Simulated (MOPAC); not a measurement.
Input for MOPAC: AM1 on BH6N (SMILES B.N), a point of a bond scan (R = 1.524 Å).

```
AM1 1SCF PRECISE CHARGE=0 THREADS=1
BH6N

B      0.24110658 1     0.71646625 1     0.54143343 1
H      1.06053104 1     0.26654095 1     1.30683230 1
H      0.69017431 1     1.54276761 1    -0.21704457 1
H     -0.78508878 1     1.06009332 1     1.07861883 1
N     -0.18885986 1    -0.56121119 1    -0.42410721 1
H     -0.77914883 1    -1.69580663 1     0.40445103 1
H      0.61665346 1    -0.92530833 1    -0.92480236 1
H     -0.88339810 1    -0.28033829 1    -1.11028583 1
```

Program output:

```
*******************************************************************************
 **                                                                           **
 **                              MOPAC v23.2.5                                **
 **                                                                           **
 *******************************************************************************
 ** MOPAC's Digital Object Identifier: https://doi.org/10.5281/zenodo.6511958 **
 **                                                                           **
 ** Please cite the open-source release paper for use of this MOPAC version:  **
 ** J. E. Moussa and J. J. P. Stewart (2026)                                  **
 ** MOPAC: An open-source semiempirical molecular orbital program             **
 ** J. Open Source Softw., 11(119), 8025, https://doi.org/10.21105/joss.08025 **
 *******************************************************************************

                              AM1 CALCULATION RESULTS

 *******************************************************************************
 *  AM1        - The AM1 Hamiltonian to be used
 *
 *
 *
 *                 CHARGE ON SYSTEM = 0
 *
 *
 *
 *  PRECISE    - TIGHTER CRITERIA TO BE USED
 *  1SCF       - DO 1 SCF AND THEN STOP
 *  THREADS=1  - MULTI-THREADING NOT USED
 *  T=         - A TIME OF 172800.0 SECONDS REQUESTED
 *  DUMP=N     - RESTART FILE WRITTEN EVERY 7200.0 SECONDS REQUESTED
 *******************************************************************************
AM1 1SCF PRECISE CHARGE=0 THREADS=1
 BH6N

   ATOM   CHEMICAL          X               Y               Z
  NUMBER   SYMBOL      (ANGSTROMS)     (ANGSTROMS)     (ANGSTROMS)

     1       B          0.24110658  *   0.71646625  *   0.54143343  *
     2       H          1.06053104  *   0.26654095  *   1.30683230  *
     3       H          0.69017431  *   1.54276761  *  -0.21704457  *
     4       H         -0.78508878  *   1.06009332  *   1.07861883  *
     5       N         -0.18885986  *  -0.56121119  *  -0.42410721  *
     6       H         -0.77914883  *  -1.69580663  *   0.40445103  *
     7       H          0.61665346  *  -0.92530833  *  -0.92480236  *
     8       H         -0.88339810  *  -0.28033829  *  -1.11028583  *



          CARTESIAN COORDINATES

    NO.       ATOM           X           Y           Z

     1         B          0.2411      0.7165      0.5414
     2         H          1.0605      0.2665      1.3068
     3         H          0.6902      1.5428     -0.2170
     4         H         -0.7851      1.0601      1.0786
     5         N         -0.1889     -0.5612     -0.4241
     6         H         -0.7791     -1.6958      0.4045
     7         H          0.6167     -0.9253     -0.9248
     8         H         -0.8834     -0.2803     -1.1103

  H: (AM1): M.J.S. DEWAR ET AL, J. AM. CHEM. SOC. 107 3902-3909 (1985)
  B: (AM1): M.J.S. DEWAR ET AL, ORGANOMETALLICS, 7, 513-521 (1988)
  N: (AM1): M.J.S. DEWAR ET AL, J. AM. CHEM. SOC. 107 3902-3909 (1985)

           Empirical Formula: H6 N B  =     8 atoms



      MOLECULAR POINT GROUP   :   Cs


      RHF CALCULATION, NO. OF DOUBLY OCCUPIED LEVELS = 7


 -------------------------------------------------------------------------------
 AM1 1SCF PRECISE CHARGE=0 THREADS=1
 BH6N



     1SCF WAS SPECIFIED, SO BFGS WAS NOT USED
     SCF FIELD WAS ACHIEVED


                              AM1 CALCULATION
                                                       MOPAC v23.2.5 Linux




          FINAL HEAT OF FORMATION =         41.44125 KCAL/MOL =     173.39018 KJ/MOL


          COSMO AREA              =         81.64 SQUARE ANGSTROMS
          COSMO VOLUME            =         61.98 CUBIC ANGSTROMS

          IONIZATION POTENTIAL    =          9.775379 EV
          HOMO LUMO ENERGIES (EV) =         -9.775 -0.369
          NO. OF FILLED LEVELS    =          7
          MOLECULAR WEIGHT        =         30.8641         POINT GROUP:  Cs

          MOLECULAR DIMENSIONS (Angstroms)

            Atom       Atom       Distance
            H     6    H     3     3.61020
            H     8    H     2     3.02838
            H     4    H     7     2.91794


          SCF CALCULATIONS        =          1





   ATOM   CHEMICAL          X               Y               Z
  NUMBER   SYMBOL      (ANGSTROMS)     (ANGSTROMS)     (ANGSTROMS)

     1       B          0.24110658  *   0.71646625  *   0.54143343  *
     2       H          1.06053104  *   0.26654095  *   1.30683230  *
     3       H          0.69017431  *   1.54276761  *  -0.21704457  *
     4       H         -0.78508878  *   1.06009332  *   1.07861883  *
     5       N         -0.18885986  *  -0.56121119  *  -0.42410721  *
     6       H         -0.77914883  *  -1.69580663  *   0.40445103  *
     7       H          0.61665346  *  -0.92530833  *  -0.92480236  *
     8       H         -0.88339810  *  -0.28033829  *  -1.11028583  *

                             CARTESIAN COORDINATES

   1    B        0.241106580     0.716466250     0.541433430
   2    H        1.060531040     0.266540950     1.306832300
   3    H        0.690174310     1.542767610    -0.217044570
   4    H       -0.785088780     1.060093320     1.078618830
   5    N       -0.188859860    -0.561211190    -0.424107210
   6    H       -0.779148830    -1.695806630     0.404451030
   7    H        0.616653460    -0.925308330    -0.924802360
   8    H       -0.883398100    -0.280338290    -1.110285830


           Empirical Formula: H6 N B  =     8 atoms



      MOLECULAR POINT GROUP   :   Cs


                  EIGENVALUES
 -33.58762 -20.66250 -17.54447 -15.10359 -12.94048  -9.84303  -9.77538  -0.36889
   3.20765   4.39347   4.40733   6.15184   7.05713   7.09771


              NET ATOMIC CHARGES AND DIPOLE CONTRIBUTIONS

  ATOM NO.   TYPE          CHARGE      No. of ELECS.   s-Pop       p-Pop
    1          B          -0.060021        3.0600     1.18840     1.87162
    2          H          -0.118959        1.1190     1.11896
    3          H          -0.109998        1.1100     1.11000
    4          H          -0.118959        1.1190     1.11896
    5          N          -0.202123        5.2021     1.56418     3.63794
    6          H           0.265437        0.7346     0.73456
    7          H           0.172311        0.8277     0.82769
    8          H           0.172311        0.8277     0.82769
 DIPOLE           X         Y         Z       TOTAL
 POINT-CHG.    -1.622    -4.395    -2.161     5.159
 HYBRID        -0.129    -0.509    -0.729     0.898
 SUM           -1.751    -4.904    -2.890     5.955


          ATOMIC ORBITAL ELECTRON POPULATIONS

     Atom    s        px        py        pz
    1  B   1.18840   0.71217   0.53111   0.62834
    2  H   1.11896
    3  H   1.11000
    4  H   1.11896
    5  N   1.56418   1.13162   1.27718   1.22913
    6  H   0.73456
    7  H   0.82769
    8  H   0.82769

 **********************
 *                    *
 * JOB ENDED NORMALLY *
 *                    *
 **********************




 == MOPAC DONE ==
```

The run finished.

Cost: about 0.27 core-seconds (a rough figure).
